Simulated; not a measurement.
cyclo-(Me2SnCH2)2 (C6H16Sn2) was relaxed with PBE-D4 (def2-SVP) in these states: charge +1 doublet, neutral singlet. The geometries follow in no particular order.

In the def2 sets Sn takes a core potential; there is no spin–orbit coupling.

A:

```xyz
24

Sn    0.127    1.205   -0.932
C    -0.466    3.127   -0.124
C     0.872    0.818   -2.932
C     1.527    0.247    0.523
Sn   -0.121   -1.205    0.934
C    -0.874   -0.816    2.930
C     0.464   -3.129    0.125
C    -1.522   -0.248   -0.523
H     0.412    3.800   -0.152
H    -0.807    2.984    0.918
H    -1.289    3.526   -0.746
H     0.082    1.091   -3.655
H     1.117   -0.257   -3.017
H     1.779    1.432   -3.087
H     2.429   -0.201    0.065
H     1.801    0.886    1.384
H    -1.071    0.267    3.030
H    -1.808   -1.391    3.066
H    -0.105   -1.135    3.658
H     1.301   -3.520    0.734
H    -0.409   -3.806    0.174
H     0.784   -2.991   -0.924
H    -1.796   -0.887   -1.384
H    -2.425    0.200   -0.065
```

B:

```
atom   x (Å)   y (Å)   z (Å)
 Sn1   1.504   0.363  -0.290
  C2   2.952  -1.019  -1.153
  C3   2.402   2.306   0.120
  C4  -0.388   0.478  -1.418
 Sn5  -1.504  -0.361   0.290
  C6  -2.397  -2.307  -0.117
  C7  -2.956   1.018   1.149
  C8   0.388  -0.475   1.418
  H9   3.337  -0.619  -2.112
 H10   2.468  -1.997  -1.341
 H11   3.802  -1.167  -0.458
 H12   3.202   2.204   0.880
 H13   1.629   3.000   0.504
 H14   2.837   2.730  -0.806
 H15  -0.690   1.509  -1.692
 H16  -0.411  -0.154  -2.328
 H17  -1.640  -2.978  -0.568
 H18  -2.765  -2.763   0.824
 H19  -3.246  -2.200  -0.821
 H20  -3.790   1.187   0.439
 H21  -3.365   0.605   2.092
 H22  -2.467   1.988   1.365
 H23   0.410   0.159   2.328
 H24   0.689  -1.506   1.694
```

**Question.** Judge from the bond lengths which geometry belongs to which state (an estimate).

**Answer.** A is the charge +1 doublet (Sn1–Sn5 3.058 Å, Sn1–C8 2.236 Å, Sn5–C8 2.236 Å); B is the neutral singlet (Sn1–Sn5 3.148 Å, Sn1–C8 2.206 Å, Sn5–C8 2.206 Å).

Cost: of two timed runs behind this (PBE-D4/def2-SVP relaxation; inputs of 24 atoms), the shorter needed 13 s of wall time and the longer 14 s, on one NVIDIA H100 GPU, with 2 threads of AMD EPYC 7R13. Launch command: `dft run in.yaml --threads 2 --pin off --events-out ev --progress --plain --max-ram 32768MiB --backend cuda --devices 0, --max-vram 18GiB`. The hosts and some GPUs were shared, so the times are rough. The program was a development build.
